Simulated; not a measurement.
The cluster GeC₄⁺, relaxed as a doublet with UKS B3LYP-D4/def2-SVP, starting from the GFN1-xTB geometry. Force threshold 0.02 eV/Å.

Another isomer (doublet) lies 4.52 eV lower at PBE0-D4/def2-TZVP; other spin states weren't run for this one.

Start:

```xyz
5

Ge   -0.003    0.013    0.011
C     1.756    0.471   -0.147
C    -1.757   -0.464    0.153
C    -2.935   -0.792    0.237
C     2.939    0.772   -0.254
```

(1) Estimate the energy that the relaxation releases and the steps that it takes.

(2) Does the start keep its bonding and symmetry?

(3) Predict the relaxed structure.

Results:

(1) 34.3 kJ/mol, in 10 steps; 8 s on 4 threads of Intel Xeon 6975P-C on a shared host. The force fell under the threshold at step 9, but the optimiser went on. No frequencies were taken in this run, so the end may be a saddle point.

(2) By distances, no bond broke or formed. The bond that changes most is Ge1–C3, from 1.82 to 1.70 Å (atoms count from 1). Point group D∞h at the start, C∞v at the end, both within 0.05 Å.

(3) 
```xyz
5

Ge   -0.020   -0.004    0.003
C     1.705    0.457   -0.142
C    -1.660   -0.439    0.143
C    -2.913   -0.779    0.241
C     2.888    0.765   -0.245
```
Bond lengths: 2 × C–Ge 1.70 to 1.79 Å; 2 × C–C 1.23 to 1.30 Å.
